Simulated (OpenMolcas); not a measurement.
Pa4+: ligand-field states by method

Pa4+ with 6 ligands (bromide, chloride on the axis) in tetragonal octahedral coordination (D4h) at 2.81 Å, the axial distance 2.661 Å. A charge of +0.333 e stands 2.6 Å behind each ligand. Ligand basis ANO-RCC-VDZP.

| Item | Value |
| --- | --- |
| Program | OpenMolcas 26.06 |
| Basis | ANO-RCC-VDZP [8s7p5d3f1g] |
| Scalar Hamiltonian | DKH2, point nucleus |
| Active space | 1 electron in 7 orbitals (5f) |
| State averaging | 2S+1 = 2 odd, 7 roots |
| Spin-orbit coupling | RASSI with atomic mean-field integrals over the reference wave functions |

I. CASSCF
II. SS-CASPT2, IPEA 0.25 Eh, imaginary shift 0.1 Eh (closed shells correlated: 6s 6p and the ligand valence shells)

Spin-free states (labels of D4, the rotations of D4h) in cm-1, each column counted from its own energy of the first state listed:

```
State  Degeneracy     I    II
  2B1           1     0     0
  2B2           1   859   970
   2E           2   997   740
   2E           2  2684  2580
  2A2           1  3235  3510
```

From I to II, I's first state of the same spin (2B2) moves from 859 to 970 cm-1, by about +110 cm-1. In II another state of that kind comes below it.

With spin-orbit coupling the lowest J multiplet is 1759 (I), 1762 (II) cm-1 wide, a factor of 1.00 from I to II.

χT at 300 K: I 0.31, II 0.32 cm3 K/mol.

Over all roots computed the reference weight is 0.67 in II; a low but even weight reflects the number of correlated electrons. Splittings of an f shell from a small cluster at a set distance can be off by tens of per cent, mostly too small (holds for II). No measured value stands beside these numbers; the geometry is a model, was not optimised and need not be the one that this ion takes.

Of two timed runs behind this (inputs of 7 atoms), the shorter needed 55 s of wall time and the longer 68 s, on one thread of Arm Neoverse V1. Launch command: `OMP_NUM_THREADS=1 MOLCAS_MEM=2457 MOLCAS_PROJECT=a pymolcas a.inp > a.log`. The hosts were shared with other jobs.
